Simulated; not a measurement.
Mean bond length (Å) of eight silicon and germanium compounds: PBE-D3(BJ) beside B3LYP-D3(BJ), computed with an electronic-structure code for isolated molecules in the bases named; differences from unrounded values. The eight are the first of their class met in an unordered collection, after screening for sound electronic states; none was chosen by its value. Each level has its own optimised geometry.

```
molecule                                                         basis  B3LYP-D3(BJ)  PBE-D3(BJ)  difference
------------------------------------------------------------  --------  ------------  ----------  ----------
C3H8OSi2, SMILES CO[Si@@H]1C=C[SiH2]1                         def2-SVP         1.469         [?]         [?]
C2H5FSi2, SMILES C#C[Si@@H](F)[SiH3]                          def2-SVP         1.563         [?]         [?]
C4H8Si, SMILES C#CC[SiH2]C                                    def2-SVP         1.336       1.344       0.008
H8N2OSi2, SMILES N[SiH2]O[SiH2]N                              def2-SVP         1.399       1.411       0.011
C₃H₈FNSi, SMILES C=C(F)C[SiH2]N                               def2-SVP         1.325       1.334       0.009
C3H12OSi2, SMILES CC[SiH2]C[SiH2]O                            def2-SVP         1.384       1.393       0.009
C₄H₁₁NSi, SMILES CNC1([SiH3])CC1                              def2-SVP         1.325         [?]         [?]
disilanyl(fluoro)silane (FH7Si3), SMILES F[SiH2][SiH2][SiH3]  def2-SVP         1.679       1.690       0.011
```

Task: What belongs in the gaps? (Estimate from the structure and the level; the computed values follow.)

Result: 
- C3H8OSi2, SMILES CO[Si@@H]1C=C[SiH2]1, PBE-D3(BJ): 1.478
- C3H8OSi2, SMILES CO[Si@@H]1C=C[SiH2]1, difference: 0.009
- C2H5FSi2, SMILES C#C[Si@@H](F)[SiH3], PBE-D3(BJ): 1.573
- C2H5FSi2, SMILES C#C[Si@@H](F)[SiH3], difference: 0.010
- C₄H₁₁NSi, SMILES CNC1([SiH3])CC1, PBE-D3(BJ): 1.332
- C₄H₁₁NSi, SMILES CNC1([SiH3])CC1, difference: 0.008

PBE-D3(BJ) lies below B3LYP-D3(BJ) in 0 and above it in 8 of the eight; the mean signed difference is 0.009 and the largest 0.011 Å.
